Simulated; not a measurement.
The multiplicity was assumed; other spin states weren't computed. def2 core potentials replace the inner electrons of Sn.

The numbers are results of frozen-core CCSD(T)/def2-TZVPP // PBE0-D3(BJ)/def2-SVP, not measurements.

Input:
```yaml
crystal:
  periodic: [false, false, false]
  atoms:
    - { symbol: Sn, position_ang: [1.361124, 0.000284, 0.618536] }
    - { symbol: Sn, position_ang: [-1.361128, -0.000313, -0.618484] }
    - { symbol: O, position_ang: [-0.00359, 1.335358, 0.007383] }
    - { symbol: O, position_ang: [0.003539, -1.335392, -0.007261] }
    - { symbol: O, position_ang: [3.028174, 0.000428, 1.375981] }
    - { symbol: O, position_ang: [-3.02812, -0.000465, -1.376056] }
basis:
  gaussian: { orbitals: def2-TZVPP }
correlation:
  method: ccsd_t
```

Output:

```
Functional definition: HF
1766 factors; integrals over basis functions are off by at most 6.2e-4 eV
mean field evaluation 1: about -19747.9546 eV, gradient 8.0e1 eV
mean field evaluation 2: about -19748.2891 eV, gradient 8.1e1 eV
mean field evaluation 4: about -19760.0068 eV, gradient 1.2e1 eV
mean field evaluation 8: about -19760.3734 eV, gradient 1.0e0 eV
mean field evaluation 16: about -19760.3815 eV, gradient 1.4e-6 eV
mean field -19760.38151242 eV, -726.1806265138 hartree, gradient 2.6e-6 eV, S^2 0.000000; 0 other end points of the search recorded, 0 dependent functions left out
12 core orbitals not correlated
reference -19760.38151242 eV, -726.1806265138 hartree; 26, 26 occupied and 186, 186 virtual orbitals, 1766 factors
second order -43.92894784 eV of doubles, -0.00000000 eV of singles
cycle   1  -40.13401799 eV  change     3.8e0 eV  update   2.9e-1
cycle   2  -41.88108580 eV  change    -1.7e0 eV  update   1.4e-1
cycle   3  -42.29400705 eV  change   -4.1e-1 eV  update   5.7e-2
cycle   4  -42.29826646 eV  change   -4.3e-3 eV  update   2.5e-2
cycle   5  -42.26184415 eV  change    3.6e-2 eV  update   9.5e-3
cycle   6  -42.26811874 eV  change   -6.3e-3 eV  update   4.7e-3
cycle   7  -42.26956198 eV  change   -1.4e-3 eV  update   1.8e-3
cycle   8  -42.26768725 eV  change    1.9e-3 eV  update   9.6e-4
cycle   9  -42.26809418 eV  change   -4.1e-4 eV  update   4.0e-4
cycle  10  -42.26882158 eV  change   -7.3e-4 eV  update   2.0e-4
cycle  11  -42.26857091 eV  change    2.5e-4 eV  update   9.0e-5
cycle  12  -42.26846834 eV  change    1.0e-4 eV  update   4.3e-5
cycle  13  -42.26857809 eV  change   -1.1e-4 eV  update   1.9e-5
cycle  14  -42.26853698 eV  change    4.1e-5 eV  update   9.3e-6
perturbative correction -2.11063346 eV, -0.0775643490 hartree
Total energy: -19804.76068286 eV, -727.8115309462 hartree
```

Cost: around 19 core-minutes (rough).
